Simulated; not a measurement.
Isolated molecules relaxed with PBE0-D4/def2-TZVP; ΔE leaves out vibrations. CCSD(T)/CBS is the MP2 limit (def2-TZVPP, def2-QZVPP) plus CCSD(T) − MP2 in def2-TZVPP, frozen cores. Functionals use def2-TZVPP. For Ge outer-core shells are correlated without core-valence functions, which leaves a few kJ/mol of doubt a bond. Scalar relativity is left out up to krypton. One conformer a species, not always the lowest.

Reaction (substitution at a C–N bond): `CN([SiH3])[SiH2]O` + `[OH][Ge][F]` → `C[O][Ge][F]` + `O[SiH2]N[SiH3]`

`CN([SiH3])[SiH2]O`:

```xyz
14

C     0.945   -0.070   -1.249
N     0.034    0.244   -0.150
Si    0.537    1.513    0.913
Si   -1.330   -0.764    0.129
O    -1.061   -2.107    1.044
H     0.449   -0.704   -1.990
H     1.846   -0.593   -0.907
H     1.264    0.841   -1.766
H     0.733    2.770    0.138
H    -0.509    1.701    1.947
H     1.837    1.196    1.569
H    -2.328    0.008    0.898
H    -1.810   -1.187   -1.215
H    -0.606   -2.847    0.640
```

`[OH][Ge][F]`:

Z-matrix (Å, degrees):
```
O
Ge 1 1.771
H 1 0.964 2 113.8
F 2 1.767 1 97.0 3 0.0
```

`C[O][Ge][F]`:

```xyz
7

C    -0.689    0.323    0.311
O    -0.374   -0.749   -0.554
Ge    1.212   -1.286   -1.108
F     2.217   -0.101   -0.265
H     0.205    0.846    0.660
H    -1.334    1.031   -0.217
H    -1.237   -0.064    1.174
```

`O[SiH2]N[SiH3]`:

Z-matrix (Å, degrees):
```
Si
N 1 1.720
O 1 1.645 2 114.4
H 1 1.488 2 105.6 3 -122.3
H 1 1.478 2 110.6 3 115.9
Si 2 1.729 1 127.5 3 -69.6
H 2 1.010 1 115.6 3 108.0
H 3 0.958 1 117.8 2 -59.6
H 6 1.484 2 106.8 1 -9.4
H 6 1.489 2 112.5 1 110.3
H 6 1.488 2 111.1 1 -129.3
```

```tsv
species	PBE0-D4 energy (Eh)
`CN([SiH3])[SiH2]O`	-752.22153
`[OH][Ge][F]`	-2252.38670
`C[O][Ge][F]`	-2291.64741
`O[SiH2]N[SiH3]`	-712.95581
```

Problem. Work out ΔE.

Solution. ΔE = (-2291.64741) + (-712.95581) − (-752.22153) − (-2252.38670) = 0.00501 Eh = +13.2 kJ/mol. CCSD(T)/CBS gives +12.2 kJ/mol.

Largest T1 diagnostic among the species: 0.015.

The D4 term adds +5.3 kJ/mol with B3LYP and +3.0 kJ/mol with PBE0; it sums over pairs of atoms, weighted by their polarisabilities, and B3LYP, whose exchange is more repulsive, gets the larger term. In def2-TZVPP, CCSD(T) changes the Hartree–Fock value by +13.5 kJ/mol (the triples alone add +1.2 kJ/mol) and MP2 changes it by +17.1 kJ/mol.

B3LYP here is the variant with VWN-RPA as its local correlation; programs differ in this.

Wall-clock times of runs on species here (4 to 14 atoms): PBE0-D4/def2-TZVPP single point (4 runs), 0.65 to 10 s each on 2 to 4 threads, plus one NVIDIA H100 GPU for one of the runs; MP2/def2-QZVPP single point (4 runs), 3.6 to 17 s each on 2 to 4 threads, plus one NVIDIA H100 GPU for one of the runs; PBE0-D4/def2-TZVP relaxation (4 runs), 7 s to 1.9 min each on 2 to 4 threads, plus one NVIDIA H100 GPU for one of the runs; CCSD(T)/def2-TZVPP single point (4 runs), 5 to 79 s each on 2 to 4 threads, plus one NVIDIA H100 GPU for one of the runs; PBE0-D4/def2-TZVP vibrational analysis (2 runs), 16 to 89 s each on 2 threads. They ran on AMD EPYC 7R13 or Arm Neoverse V2 (where recorded). Some hosts and some GPUs were shared, and the program was a development build.
